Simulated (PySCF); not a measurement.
# Solvent effects on NMR parameters

Molfile (atoms numbered from 1):
```
C6H11OPS
     RDKit          3D

 20 20  0  0  0  0  0  0  0  0999 V2000
    3.0028    1.4333   -0.3234 C   0  0  0  0  0  0  0  0  0  0  0  0
    1.9336    1.1438    0.5381 O   0  0  0  0  0  0  0  0  0  0  0  0
    1.0130    0.2715    0.1075 C   0  0  0  0  0  0  0  0  0  0  0  0
    0.9648   -0.3731   -1.0780 C   0  0  0  0  0  0  0  0  0  0  0  0
   -0.1965   -1.3055   -1.2671 C   0  0  0  0  0  0  0  0  0  0  0  0
   -1.3989   -0.7825    0.0355 P   0  0  1  0  0  5  0  0  0  0  0  0
   -2.2560    0.6441   -0.7042 C   0  0  0  0  0  0  0  0  0  0  0  0
   -2.5707   -2.1132    0.8293 S   0  0  0  0  0  0  0  0  0  0  0  0
   -0.0907   -0.0066    1.0840 C   0  0  0  0  0  0  0  0  0  0  0  0
    3.6496    2.1488    0.1989 H   0  0  0  0  0  0  0  0  0  0  0  0
    3.5824    0.5251   -0.5633 H   0  0  0  0  0  0  0  0  0  0  0  0
    2.6463    1.8842   -1.2662 H   0  0  0  0  0  0  0  0  0  0  0  0
    1.7203   -0.2550   -1.8563 H   0  0  0  0  0  0  0  0  0  0  0  0
    0.0511   -2.3654   -1.0839 H   0  0  0  0  0  0  0  0  0  0  0  0
   -0.6617   -1.2475   -2.2641 H   0  0  0  0  0  0  0  0  0  0  0  0
   -2.8432    1.1414    0.0802 H   0  0  0  0  0  0  0  0  0  0  0  0
   -2.9473    0.2703   -1.4721 H   0  0  0  0  0  0  0  0  0  0  0  0
   -1.5377    1.3489   -1.1482 H   0  0  0  0  0  0  0  0  0  0  0  0
   -0.4428    0.9042    1.5909 H   0  0  0  0  0  0  0  0  0  0  0  0
    0.2120   -0.7308    1.8578 H   0  0  0  0  0  0  0  0  0  0  0  0
  1  2  1  0
  2  3  1  0
  3  4  2  0
  4  5  1  0
  5  6  1  0
  6  7  1  6
  6  8  2  0
  6  9  1  0
  9  3  1  0
  1 10  1  0
  1 11  1  0
  1 12  1  0
  4 13  1  0
  5 14  1  0
  5 15  1  0
  7 16  1  0
  7 17  1  0
  7 18  1  0
  9 19  1  0
  9 20  1  0
M  END
```

GIAO PBE0/pcSseg-1 in PySCF 2.14 on one PBE0-D3(BJ)/def2-SVP conformer, non-relativistic, equivalent nuclei averaged. Solvents enter as an IEF-PCM continuum (benzene with ε = 2.3, chloroform with ε = 4.7) around the gas-phase geometry. Shifts are referred to TMS, CS2 computed in the same medium.

Gas phase, δ in ppm: C3 164.5, C4 94.0, C1 55.1, C9 42.8, C5 41.1, C7 21.7, S8 -219.8, H13 4.26, H10/H11/H12 3.48, H20 2.64, H14 2.59, H15 2.25, H19 2.17, H16/H17/H18 1.42. Dipole moment 5.78 D.

Task: How does each δ change in the continuum?

Result: 
```json
{"atoms": "C3", "environment": "alkene carbon bearing oxygen", "Δδ, benzene": "+0.4", "Δδ, chloroform": "+0.6"}
{"atoms": "C4", "environment": "β carbon of an enol-ether or enamine type C=C", "Δδ, benzene": "+0.7", "Δδ, chloroform": "+1.3"}
{"atoms": "C1", "environment": "methyl carbon bonded to O", "Δδ, benzene": "+0.7", "Δδ, chloroform": "+1.2"}
{"atoms": "C9", "environment": "allylic sp3 CH2 bonded to P", "Δδ, benzene": "+0.1", "Δδ, chloroform": "+0.1"}
{"atoms": "C5", "environment": "allylic sp3 CH2 bonded to P", "Δδ, benzene": "+0.2", "Δδ, chloroform": "+0.4"}
{"atoms": "C7", "environment": "methyl carbon bonded to P", "Δδ, benzene": "0.0", "Δδ, chloroform": "0.0"}
{"atoms": "S8", "environment": "sulfur bonded to P", "Δδ, benzene": "-20.4", "Δδ, chloroform": "-31.4"}
{"atoms": "H13", "environment": "hydrogen on a β carbon of an enol-ether or enamine type C=C", "Δδ, benzene": "+0.12", "Δδ, chloroform": "+0.21"}
{"atoms": "H10/H11/H12", "environment": "hydrogen on a methyl carbon bonded to O", "Δδ, benzene": "+0.08", "Δδ, chloroform": "+0.12"}
{"atoms": "H20", "environment": "hydrogen on an allylic sp3 CH2 bonded to P", "Δδ, benzene": "+0.06", "Δδ, chloroform": "+0.08"}
{"atoms": "H14", "environment": "hydrogen on an allylic sp3 CH2 bonded to P", "Δδ, benzene": "+0.04", "Δδ, chloroform": "+0.05"}
{"atoms": "H15", "environment": "hydrogen on an allylic sp3 CH2 bonded to P", "Δδ, benzene": "+0.15", "Δδ, chloroform": "+0.26"}
{"atoms": "H19", "environment": "hydrogen on an allylic sp3 CH2 bonded to P", "Δδ, benzene": "+0.12", "Δδ, chloroform": "+0.19"}
{"atoms": "H16/H17/H18", "environment": "hydrogen on a methyl carbon bonded to P", "Δδ, benzene": "+0.08", "Δδ, chloroform": "+0.12"}
```

Changes are relative to the gas phase. The dipole moment becomes 6.71 D in benzene, 7.26 D in chloroform.

Task: Which nuclei move most (in ppm), and what does the model miss?

Result: S8 (sulfur bonded to P, -31.4 ppm) in chloroform. A continuum only polarises the solute; specific hydrogen bonds, the anisotropy of aromatic solvents and changes of geometry or conformer are outside it.

Run times: 3 timed runs behind this (PBE0/pcSseg-1 NMR shielding; inputs of 20 atoms) took 76 to 80 s of wall time each, on one thread (processor not recorded).
